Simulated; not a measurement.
CH2Cl (SMILES [CH2]Cl), doublet, geometry from GFN2-xTB. Base run: MP2/def2-SV(P).

The input:
Input:
```yaml
crystal:
  periodic: [false, false, false]
  atoms:
    - {symbol: C, position_ang: [-1.09862696, 0.00303740, -0.02301348]}
    - {symbol: Cl, position_ang: [0.57686873, -0.00159488, 0.01208396]}
    - {symbol: H, position_ang: [-1.60478493, 0.94530203, -0.03926969]}
    - {symbol: H, position_ang: [-1.61022182, -0.93641342, -0.02807665]}
basis:
  gaussian:
    orbitals: def2-SV_P_.json
magnetization: {spin_polarized: true, initial_magnetization: 1}
correlation: {method: mp2}
```
The basis file holds def2-SV(P) in the JSON format of the Basis Set Exchange.

Variants of this job, named by their change:

```csv
change,ΔE vs base (eV),SCF-reference <S^2>
base,0.00,0.765
charge = 2; multiplicity = 2,28.33,0.760
charge = -1; multiplicity = 1,1.43,0.000
charge = 0; multiplicity = 4,8.60,3.764
charge = 1; multiplicity = 1,8.46,0.000
charge = 0; multiplicity = 6,20.52,8.766
charge = 1; multiplicity = 3,11.60,2.017
```

All states are at the same geometry, so the differences are vertical. Another spin state of an ion may lie lower. Anions depend strongly on diffuse functions, and one that lies above the neutral species isn't bound at this level. A row whose <S^2> is well above S(S+1) is a mixture of spin states.
